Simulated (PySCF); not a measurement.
Molecule: SMILES CNB(N)P, CH$_{8}$BN$_{2}$P.

Cartesian coordinates in Å; atom numbers follow the order of the lines, from 1:
```xyz
13

C     1.9030   -0.0801    0.2643
N     0.6833   -0.6195   -0.2855
B    -0.6255   -0.1818   -0.0532
N    -1.7068   -0.8526   -0.6463
P    -0.9663    1.3143    1.1248
H     2.4687   -0.8514    0.7956
H     1.6544    0.7114    0.9709
H     2.5424    0.3383   -0.5207
H     0.8459   -1.4007   -0.9041
H    -2.6659   -0.6050   -0.4823
H    -1.6050   -1.6715   -1.2207
H    -2.2064    1.6373    0.5974
H    -0.3261    2.2617    0.3420
```

Frames of a GFN2-xTB Langevin trajectory at 600 K; GIAO PBE0/pcSseg-1 shieldings in PySCF 2.14, gas phase, non-relativistic; equivalent atoms averaged within each frame.

Shifts are taken against calculated references (same method and geometry level): ¹³C (σ = 186.93 ppm) and ¹H (σ = 31.72 ppm) against TMS; NH3 for ¹⁵N (σ = 267.73 ppm); BF3·OEt2 for ¹¹B (σ = 100.07 ppm); ³¹P (σ = 318.38 ppm) against H3PO4. The references are static minima.

**Question.** How do the shifts (ppm) fluctuate along the trajectory?

**Answer.** 
| time (fs) | C1 | N2 | N4 | B3 | P5 | H10/H11 | H6/H7/H8 | H9 | H12/H13 |
| --- | --- | --- | --- | --- | --- | --- | --- | --- | --- |
| 250 | 35.4 | 89.5 | 82.5 | 33.5 | -291.5 | 3.00 | 2.96 | 2.89 | 1.80 |
| 425 | 36.9 | 111.2 | 53.4 | 40.9 | -265.8 | 0.08 | 3.56 | 2.65 | 2.37 |
| 625 | 33.2 | 80.6 | 80.2 | 30.5 | -238.4 | 3.35 | 2.32 | 0.71 | 2.47 |
| 800 | 42.5 | 72.7 | 97.4 | 30.5 | -243.8 | 3.94 | 4.35 | 1.79 | 1.08 |
| 1000 | 28.5 | 88.5 | 75.7 | 29.2 | -214.1 | 2.46 | 2.78 | 4.06 | 3.56 |
| mean of frames | 35.3 | 88.5 | 77.8 | 32.9 | -250.7 | 2.56 | 3.20 | 2.42 | 2.25 |
| standard deviation | 5.1 | 14.4 | 15.9 | 4.7 | 29.3 | 1.49 | 0.78 | 1.25 | 0.92 |

5 frames give an uncertainty of the mean of about the standard deviation over 2.2 at best, since frames this close in time may not be independent; classical motion lacks zero-point vibration, and the reference would need the same averaging.

Cost: 5 timed runs behind this (PBE0/pcSseg-1 NMR shielding; inputs of 13 atoms) took 8.1 to 9.1 s of wall time each (median 8.5 s), on one thread of Arm Neoverse V1. The hosts were shared, so the times are rough.
